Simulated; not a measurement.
A made-up structure of CH₄BFSi, singlet:

```json
{"atom": "B1", "x (Å)": "-0.7822", "y (Å)": "1.3697", "z (Å)": "-0.5164"}
{"atom": "Si2", "x (Å)": "-0.0652", "y (Å)": "-0.4504", "z (Å)": "-0.4308"}
{"atom": "C3", "x (Å)": "0.8541", "y (Å)": "-1.0172", "z (Å)": "0.8921"}
{"atom": "F4", "x (Å)": "-0.3594", "y (Å)": "-1.4346", "z (Å)": "-1.6529"}
{"atom": "H5", "x (Å)": "0.8236", "y (Å)": "-1.5387", "z (Å)": "-0.2256"}
{"atom": "H6", "x (Å)": "-0.5378", "y (Å)": "2.0715", "z (Å)": "0.4174"}
{"atom": "H7", "x (Å)": "1.2822", "y (Å)": "-2.0050", "z (Å)": "1.0125"}
{"atom": "H8", "x (Å)": "1.0352", "y (Å)": "-0.3209", "z (Å)": "1.7051"}
```

It is relaxed with PBE-D4/def2-SVP and then PBE0-D4/def2-TZVP. Atoms count as bonded within 1.22 times the sum of their covalent radii (H–H: 0.88 Å). The end point is not checked to be a true minimum.

Does its bonding change? (Judge from chemistry; the calculation decides.)

Computed: Yes. Formed: none; broken: Si2–H5.

Where it ends: The first stage lowers the energy by 5.48 eV in 12 steps. It ends as CH₄BFSi ([BH][Si]([CH3])[F]):
B1  (-0.841, 1.315, -0.102)
Si2  (-0.025, -0.285, -0.483)
C3  (1.040, -1.256, 0.679)
F4  (-0.644, -1.226, -1.623)
H5  (1.913, -1.662, 0.165)
H6  (-1.059, 2.472, -0.039)
H7  (0.481, -2.083, 1.124)
H8  (1.386, -0.599, 1.481)
(Å)

Labels in which every atom is bracketed show which atoms are joined, not bond orders.

For scale, one of the runs: PBE0-D4/def2-TZVP relaxation, 154 basis functions, launched by `dft run in.yaml --threads 2 --pin off --events-out ev --progress --plain --max-ram 4352MiB`. The run took about 24 s on 2 CPU threads of an Arm Neoverse V2 (shared host).
